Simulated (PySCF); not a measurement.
# [C6H10O]+: g tensor and hyperfine couplings

C6H10O (charge +1 and doublet state).
Geometry (GFN2-xTB, Å), atoms numbered from 1 in this order:
```xyz
17
C6H10O angstrom
C      2.4758    0.1832    0.6996
C      1.4981   -0.6411   -0.1187
C      0.0903   -0.2441    0.0733
C     -1.0428   -0.7815   -0.5179
C     -2.2183   -0.0543   -0.0208
C     -1.5979    0.9639    0.9387
O     -0.1993    0.7389    0.8955
H      2.2652    0.0922    1.7634
H      2.4039    1.2374    0.4396
H      3.4917   -0.1522    0.5158
H      1.7355   -0.5707   -1.1875
H      1.5934   -1.7071    0.1229
H     -1.0689   -1.5911   -1.2223
H     -2.9397   -0.7242    0.4640
H     -2.7841    0.4101   -0.8387
H     -1.7820    2.0066    0.6553
H     -1.9277    0.8461    1.9775
```

The hyperfine couplings belong to this conformer and change with its torsions.

The species is `CC[C+]1[CH]CCO1` [radical] (charge +1).

Method: PySCF, UKS B3LYP, pcH-1 on C H O, non-relativistic, mean-field spin-orbit, GIAO. Geometry: GFN2-xTB, one conformer, isolated ion. The geometry wasn't refined by DFT: couplings that depend on bond lengths, twists or pyramidal angles can differ widely from those at the functional's own minimum, by a factor of two or more for some ions and for spin on atoms past the first row. Stability of the SCF solution: not tested.

```
g1, g2, g3                      : 2.00213, 2.00436, 2.00468
g_iso                           : 2.00372
Form of g                       : close to axial: the two nearest values differ by 12 % of g3 − g1
⟨S²⟩                            : 0.7553 (exact 0.7500)
HOMO–LUMO gap, α and β orbitals : 6.34, 4.26 eV
```

Isotropic coupling and dipolar principal values T1 to T3, in mT; ρ(0) is the spin density at the nucleus (MHz turned into mT with g_iso):

```tsv
atom	isotope	a_iso	T1	T2	T3	Mulliken spin population	ρ(0) (bohr⁻³)
C1	13C	-0.04	-0.02	0.01	0.01	0.00	-0.0011
C2	13C	-0.17	-0.10	-0.03	0.12	0.00	-0.0041
C3	13C	-0.62	-0.37	-0.25	0.61	0.08	-0.0156
C4	13C	1.63	-1.84	-1.80	3.64	0.62	0.0406
C5	13C	-0.91	-0.15	-0.07	0.22	-0.05	-0.0227
C6	13C	-0.31	-0.05	-0.01	0.06	0.00	-0.0078
O7	17O	-0.87	-2.80	1.39	1.41	0.21	0.0403
H8	1H	0.26	-0.06	-0.03	0.10	0.00	0.0016
H9	1H	0.26	-0.06	-0.03	0.10	0.00	0.0016
H10	1H	-0.02	-0.03	-0.03	0.06	0.00	-0.0001
H11	1H	1.47	-0.14	-0.03	0.17	0.01	0.0092
H12	1H	1.47	-0.14	-0.03	0.17	0.01	0.0092
H13	1H	-1.53	-0.85	-0.11	0.97	-0.02	-0.0096
H14	1H	5.06	-0.20	-0.12	0.31	0.05	0.0318
H15	1H	5.14	-0.20	-0.12	0.31	0.05	0.0323
H16	1H	1.70	-0.13	-0.07	0.20	0.02	0.0107
H17	1H	1.74	-0.13	-0.07	0.20	0.02	0.0109
```

The largest Mulliken spin populations are on C4 (+0.62), O7 (+0.21) and C3 (+0.08). The angles at C4 add up to 360.0°, so it is planar; its axial dipolar tensor and the negative coupling of its proton fit spin in a p orbital normal to that plane.

Axes: g2 points within 5° of the C4–H13 bond and g3 points within 12° of the C6–O7 bond.

Under fast tumbling the dipolar parts average out, and these isotropic splittings remain: 2 × 1H (H14/H15, I = 1/2, 3 lines) with 5.10 mT, 2 × 1H (H16/H17, I = 1/2, 3 lines) with 1.72 mT, 1 × 1H (H13, I = 1/2, 2 lines) with 1.53 mT, 2 × 1H (H11/H12, I = 1/2, 3 lines) with 1.47 mT and 3 × 1H (H8/H9/H10, I = 1/2, 4 lines) with 0.16 mT.

Class means assume fast exchange of nuclei equivalent by connectivity; if that motion is slow, each nucleus keeps its own coupling. The three 1H nuclei of mean +4.6 MHz run from -0.7 to 7.2 MHz in the frozen geometry.

The 13C coupling of C4 (45.6 MHz) shows only in satellite lines or after enrichment, since that isotope makes up about 1.07 % of natural carbon.

The 17O coupling of O7 (-24.4 MHz) shows only in satellite lines or after enrichment, since that isotope makes up about 0.038 % of natural oxygen.

β density exceeds α density at some nuclei, such as C5 (-0.0227), C3 (-0.0156) and H13 (-0.0096), spin density in bohr⁻³. In a single determinant that takes different orbitals for the two spins, that is spin polarisation.

Run time: the PySCF run behind this (17 atoms in its input) needed 61 s (wall time) on one thread of Arm Neoverse V2, with a peak memory of 0.97 GiB. The host was shared with other jobs, which can slow a run.
